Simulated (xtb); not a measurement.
xtb input:

```bash
xtb mol.xyz --gfn 1 --sp --chrg 0 --uhf 0
```
mol.xyz:
```
4

N     -1.10139600     0.28069552     0.24706094
C      0.04274511    -0.02393513    -0.00078960
O      1.14816135    -0.19903996    -0.32068421
H     -1.73198952    -0.22893827     0.84078472
```

Task: Predict the final energy.

Result: -10.54360 Eh (GFN1-xTB).
